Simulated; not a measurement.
Harmonic frequencies (cm⁻¹) at PBE0-D4/def2-TZVP from the program: 56, 126, 171, 216, 303, 332, 411, 431, 536, 595, 702, 812, 842, 889, 915, 931, 945, 1010, 1188, 1310, 1580, 2217, 2242, 2658, 3071, 3626, 3722.

Each molecule was computed in one conformer, which needn't be the lowest.

**Question.** Which molecule is it?
A. `N[SiH2]C(F)S`
B. `CN[SiH](F)S`
C. `C[SiH2][NH][ZnH]`
D. `C/C=N/C(=O)O`

**Answer.** A.

Wall times of runs on species here: PBE0-D4/def2-TZVP vibrational analysis (4 runs), 88 s to 2.7 min each. They ran on 4 threads of various AMD EPYC and Intel Xeon processors (where recorded). Some shared hosts; development build.
